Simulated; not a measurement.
Relaxation of (Me2Ga-mu-CCH)2 (C₈H₁₄Ga₂) with RKS PBE-D4/def2-SVP.

```sh
$ dft run in.yaml --threads 4 --pin off --events-out ev --progress --plain --max-ram 6963MiB
```

```yaml
crystal:
  periodic: [false, false, false]
  atoms:
    - {symbol: Ga, position_ang: [0.780780, -1.206240, -0.165720]}
    - {symbol: C, position_ang: [2.351070, -1.312140, 1.108070]}
    - {symbol: C, position_ang: [0.082580, -2.415460, -1.631970]}
    - {symbol: C, position_ang: [-0.908360, -0.738950, 1.042420]}
    - {symbol: C, position_ang: [-1.617640, -1.312160, 1.852920]}
    - {symbol: Ga, position_ang: [-0.782500, 1.201810, 0.170320]}
    - {symbol: C, position_ang: [-2.351530, 1.322690, -1.103660]}
    - {symbol: C, position_ang: [-0.074820, 2.410050, 1.632690]}
    - {symbol: C, position_ang: [0.901090, 0.732520, -1.043300]}
    - {symbol: C, position_ang: [1.606040, 1.302850, -1.859790]}
    - {symbol: H, position_ang: [2.403930, -0.403340, 1.716400]}
    - {symbol: H, position_ang: [3.298880, -1.411100, 0.570190]}
    - {symbol: H, position_ang: [2.262850, -2.166370, 1.786310]}
    - {symbol: H, position_ang: [-0.174920, -3.407480, -1.248560]}
    - {symbol: H, position_ang: [-0.818490, -1.983970, -2.079430]}
    - {symbol: H, position_ang: [0.822230, -2.548260, -2.427610]}
    - {symbol: H, position_ang: [-2.234540, -1.806840, 2.556810]}
    - {symbol: H, position_ang: [-2.296850, 2.221010, -1.726250]}
    - {symbol: H, position_ang: [-2.365610, 0.453560, -1.769000]}
    - {symbol: H, position_ang: [-3.303920, 1.349100, -0.565240]}
    - {symbol: H, position_ang: [0.753040, 1.922440, 2.158030]}
    - {symbol: H, position_ang: [-0.848170, 2.645900, 2.370430]}
    - {symbol: H, position_ang: [0.296040, 3.356350, 1.225710]}
    - {symbol: H, position_ang: [2.218800, 1.794030, -2.569760]}
basis:
  gaussian: {orbitals: def2-SVP}
hamiltonian: {xc: pbe, dispersion: d4}
scf: {lower_state_search: "off"}
output: {orbitals: {seedname: orbitals}}
relax: {f_tol: 0.03, max_steps: 70}
```

Run time 14 s (4 threads of Arm Neoverse V2 on a shared host).

Positions (Å) and forces (eV/Å) at steps 1, 2, 4 of 4:

```xyz
24
step=1 energy=-113231.0611 eV
Ga    0.781   -1.206   -0.166    0.192   -0.275   -0.049
C     2.351   -1.312    1.108   -0.610    0.052   -0.480
C     0.083   -2.415   -1.632    0.265    0.470    0.561
C    -0.908   -0.739    1.042    1.090    0.877   -1.244
C    -1.618   -1.312    1.853   -0.517   -0.408    0.589
Ga   -0.782    1.202    0.170   -0.186    0.286    0.037
C    -2.352    1.323   -1.104    0.601   -0.054    0.489
C    -0.075    2.410    1.633   -0.259   -0.461   -0.553
C     0.901    0.733   -1.043   -1.071   -0.863    1.240
C     1.606    1.303   -1.860    0.506    0.398   -0.584
H     2.404   -0.403    1.716   -0.063    0.392    0.195
H     3.299   -1.411    0.570    0.356   -0.027   -0.354
H     2.263   -2.166    1.786   -0.159   -0.401    0.250
H    -0.175   -3.407   -1.249   -0.091   -0.397    0.294
H    -0.818   -1.984   -2.079   -0.353    0.253   -0.116
H     0.822   -2.548   -2.428    0.402    0.030   -0.289
H    -2.235   -1.807    2.557   -0.589   -0.479    0.674
H    -2.297    2.221   -1.726    0.146    0.423   -0.224
H    -2.366    0.454   -1.769    0.078   -0.386   -0.220
H    -3.304    1.349   -0.565   -0.355   -0.009    0.349
H     0.753    1.922    2.158    0.315   -0.269    0.142
H    -0.848    2.646    2.370   -0.418    0.017    0.265
H     0.296    3.356    1.226    0.135    0.355   -0.295
H     2.219    1.794   -2.570    0.585    0.476   -0.678
24
step=2 energy=-113231.2226 eV
Ga    0.773   -1.192   -0.165    0.107   -0.159   -0.025
C     2.320   -1.312    1.085   -0.218    0.020   -0.167
C     0.096   -2.393   -1.604    0.091    0.169    0.198
C    -0.915   -0.743    1.050    0.054    0.041   -0.062
C    -1.635   -1.324    1.874    0.101    0.091   -0.118
Ga   -0.774    1.190    0.167   -0.111    0.159    0.028
C    -2.323    1.321   -1.080    0.215   -0.021    0.170
C    -0.089    2.388    1.605   -0.083   -0.160   -0.198
C     0.909    0.739   -1.053   -0.053   -0.040    0.064
C     1.626    1.318   -1.881   -0.100   -0.092    0.116
H     2.365   -0.399    1.704    0.022    0.064    0.062
H     3.264   -1.406    0.518    0.083    0.000   -0.053
H     2.212   -2.189    1.748   -0.016   -0.072    0.057
H    -0.157   -3.386   -1.189   -0.028   -0.083    0.042
H    -0.810   -1.953   -2.056   -0.077    0.018   -0.053
H     0.863   -2.518   -2.390    0.066   -0.004   -0.070
H    -2.262   -1.828    2.591   -0.128   -0.107    0.147
H    -2.242    2.234   -1.697    0.014    0.077   -0.058
H    -2.336    0.440   -1.745   -0.021   -0.066   -0.066
H    -3.270    1.355   -0.512   -0.079   -0.003    0.053
H     0.759    1.901    2.118    0.067   -0.016    0.051
H    -0.883    2.596    2.344   -0.066    0.006    0.062
H     0.257    3.344    1.171    0.030    0.072   -0.035
H     2.251    1.818   -2.603    0.127    0.108   -0.147
24
step=4 energy=-113231.2321 eV
Ga    0.778   -1.199   -0.167   -0.004    0.010   -0.001
C     2.315   -1.327    1.074   -0.003    0.001   -0.001
C     0.111   -2.398   -1.594    0.000    0.003    0.003
C    -0.911   -0.739    1.045   -0.006   -0.006    0.007
C    -1.631   -1.319    1.870   -0.002    0.005    0.001
Ga   -0.778    1.198    0.167    0.004   -0.009    0.000
C    -2.319    1.335   -1.069    0.004   -0.001    0.001
C    -0.103    2.393    1.593    0.001    0.000   -0.001
C     0.906    0.736   -1.049    0.006    0.006   -0.006
C     1.625    1.314   -1.878    0.002   -0.006   -0.002
H     2.364   -0.427    1.717    0.005   -0.007    0.001
H     3.262   -1.408    0.504   -0.001    0.000    0.005
H     2.211   -2.221    1.722    0.004    0.003   -0.002
H    -0.147   -3.390   -1.172    0.001    0.001   -0.004
H    -0.794   -1.966   -2.064    0.003   -0.007   -0.003
H     0.887   -2.532   -2.374   -0.004   -0.003    0.001
H    -2.262   -1.826    2.592    0.011    0.006   -0.012
H    -2.231    2.248   -1.691   -0.004   -0.003    0.001
H    -2.353    0.453   -1.737   -0.006    0.006    0.000
H    -3.266    1.383   -0.496    0.001    0.002   -0.005
H     0.772    1.935    2.094   -0.005    0.009   -0.001
H    -0.893    2.571    2.351    0.007    0.000   -0.003
H     0.205    3.367    1.163   -0.004   -0.005    0.007
H     2.254    1.818   -2.603   -0.011   -0.005    0.012
```
